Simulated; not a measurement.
Cr, 24 electrons, occupied as [Ar] 3d5 4s1. Method: non-relativistic Kohn-Sham, PW91, spin-unpolarised, spherical densities, point nucleus; computed with a radial shooting solver on a logarithmic mesh with Libxc functionals.

Radial electron density D(r) = 4 pi r^2 rho(r):

```
   r/bohr * D(r) (the largest magnitude, 31.2, reaches the edge; | marks zero)
  0.00495 |   *
 0.006655 |      *
 0.008876 |          *
  0.01184 |               *
  0.01579 |                       *
  0.02106 |                                *
  0.02809 |                                          *
  0.03746 |                                                *
  0.04997 |                                                 *
  0.06718 |                                            *
   0.0896 |                                      *
   0.1195 |                                        *
   0.1594 |                                                 *
   0.2126 |                                                      *
   0.2835 |                                            *
   0.3782 |                         *
   0.5044 |                 *
   0.6781 |                     *
   0.9045 |                     *
    1.206 |             *
    1.609 |     *
    2.146 |  *
    2.862 |*
    3.818 |*
    5.092 *
    6.846 *
     9.13 *
    12.18 *
```

D(r) has 3 maxima, at r = 0.0447, 0.206, 0.783 bohr, and minima at 0.0994, 0.500 bohr, inside which lie 2.14, 10.56 electrons.

Cost: the run behind this took 0.11 s of wall time on one thread (processor not recorded).
